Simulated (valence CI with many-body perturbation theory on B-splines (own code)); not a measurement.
**Th18+: calculated level list**

Calculated by relativistic CI+MBPT: four valence electrons over a frozen Dirac-Fock core [Xe] 4f14, a basis of 7 s, 7 p, 8 d, 6 f, 4 g, 1 h functions for each j, with the one-electron correlation potential Σ1 (screened to all orders), the two-electron term Σ2, the three-electron term Σ3, Breit, model QED; selected single and double excitations, second order for the rest, scaled by the run's own slope (own B-spline code, finite nucleus).

No measured levels were compared; by estimate terms of the open shell hold to 2 to 4 % of their energy, and close levels can change places. Excitations out of the core, of the other parity, are not computed and may begin above about 71.3 eV (a cautious bound); beyond it only levels of the ground parity were kept, without lifetimes.

Levels 1 to 45 of 72, with energies above the lowest level, (5d3/2^4) J=0. "Leading %" is the weight of the configuration and term that name the level; weights of strongly mixed levels are sums over their largest components and can fall short. In the jj column 3d3/2^4 stands for four electrons in 3d with j = 3/2. Lifetimes count E1, E2, E3, M1 and M2 decay at the calculated energies, and are blank where another channel may lead or the interval is too uncertain; long ones can be off by a factor of two.

```
No.  Configuration  Term  J  E (cm⁻¹)  Leading %  Lifetime      g               Leading jj
  1            5d4    3P  0         0         57                            5d3/2^4 (97 %)
  2            5d4    5D  1     53134         64    244 μs  1.499     5d3/2^3 5d5/2 (97 %)
  3            5d4    5D  2     74108         50   4.54 ms  1.280     5d3/2^3 5d5/2 (84 %)
  4            5d4    3F  4     74710         29            1.090     5d3/2^3 5d5/2 (97 %)
  5            5d4    5D  3     80650         29    142 ms  1.179     5d3/2^3 5d5/2 (88 %)
  6            5d4    5D  0    122290         63   74.9 μs          5d3/2^2 5d5/2^2 (95 %)
  7            5d4    5D  2    125730         39    120 μs  1.185   5d3/2^2 5d5/2^2 (86 %)
  8            5d4    5D  4    127320         40    234 μs  1.160   5d3/2^2 5d5/2^2 (95 %)
  9            5d4    5D  3    129500         46    224 μs  1.138   5d3/2^2 5d5/2^2 (87 %)
 10            5d4    3H  5    137910         68    416 μs  1.085   5d3/2^2 5d5/2^2 (99 %)
 11            5d4    3P  1    142430         46    179 μs  1.137   5d3/2^2 5d5/2^2 (93 %)
 12            5d4    3H  6    144030         51    336 ms  1.083   5d3/2^2 5d5/2^2 (98 %)
 13            5d4    3F  3    150310         44    284 μs  1.101   5d3/2^2 5d5/2^2 (94 %)
 14            5d4    3G  4    150960         57    913 μs  1.034   5d3/2^2 5d5/2^2 (97 %)
 15            5d4    3D  2    152340         33    667 μs  1.097   5d3/2^2 5d5/2^2 (95 %)
 16            5d4    3F  2    172590         46    120 μs  1.001   5d3/2^2 5d5/2^2 (93 %)
 17            5d4    3F  4    177780         62    326 μs  1.220   5d3/2^2 5d5/2^2 (83 %)
 18            5d4    3P  2    196250         40   1.08 ms  1.188   5d3/2^2 5d5/2^2 (87 %)
 19            5d4    3F  3    199690         45   76.8 μs  1.169     5d3/2 5d5/2^3 (94 %)
 20            5d4    1G  4    199710         29   92.5 μs  1.130     5d3/2 5d5/2^3 (81 %)
 21            5d4    3D  1    207610         57   58.6 μs  0.924     5d3/2 5d5/2^3 (95 %)
 22            5d4    3G  5    209420         68    161 μs  1.146     5d3/2 5d5/2^3 (99 %)
 23            5d4    1I  6    211900         51    181 μs  1.081     5d3/2 5d5/2^3 (98 %)
 24            5d4    3P  0    213650         62    162 μs          5d3/2^2 5d5/2^2 (52 %)
 25            5d4    3F  2    222180         50   87.5 μs  1.052     5d3/2 5d5/2^3 (89 %)
 26            5d4    1F  3    225580         36    122 μs  1.092     5d3/2 5d5/2^3 (97 %)
 27            5d4    1S  0    242480         75    186 μs            5d3/2 5d5/2^3 (44 %)
 28            5d4    3P  1    246930         91   95.7 μs  1.436     5d3/2 5d5/2^3 (97 %)
 29            5d4    3F  3    247250         66    148 μs  1.063     5d3/2 5d5/2^3 (99 %)
 30            5d4    1G  4    250750         71    106 μs  1.046     5d3/2 5d5/2^3 (94 %)
 31            5d4    1D  2    255380         64    126 μs  1.121     5d3/2 5d5/2^3 (77 %)
 32            5d4    3F  4    282830         48   53.9 μs  1.162           5d5/2^4 (95 %)
 33            5d4    1D  2    300350         42   52.4 μs  1.064           5d5/2^4 (84 %)
 34            5d4    1S  0    342300         55   37.2 μs                  5d5/2^4 (84 %)
 35         5d3 6s    5F  1    808130         57            0.294        5d3/2^3 6s (93 %)
 36         5d3 6s    5F  2    813950         30            1.061        5d3/2^3 6s (94 %)
 37         5d3 6s    5F  3    865290         72            1.231  5d3/2^2 5d5/2 6s (96 %)
 38         5d3 6s    5F  2    868040         55            1.083  5d3/2^2 5d5/2 6s (94 %)
 39         5d3 6s    5P  1    877320         43            1.663  5d3/2^2 5d5/2 6s (96 %)
 40         5d3 6s    3F  2    879240         44            1.218  5d3/2^2 5d5/2 6s (99 %)
 41         5d3 6s    5F  4    880420         40            1.169  5d3/2^2 5d5/2 6s (92 %)
 42         5d3 6s    3G  5    884340         43            1.168  5d3/2^2 5d5/2 6s (96 %)
 43         5d3 6s    3G  3    887510         50            0.917  5d3/2^2 5d5/2 6s (96 %)
 44         5d3 6s    3P  1    888680         35            1.331  5d3/2^2 5d5/2 6s (95 %)
 45         5d3 6s    3H  4    890200         41            0.973  5d3/2^2 5d5/2 6s (98 %)
```

The ionisation energy to 5d3 4F_3/2 of the next ion comes out as 425.62 eV (NIST: 424 ± 3 eV (theoretical)). All 72 levels together are meant to be complete up to 575300 cm⁻¹.

The run behind this needed 5.2 min of wall time on one thread of Intel Xeon at 2.3 GHz. The host was shared, so the time is rough.
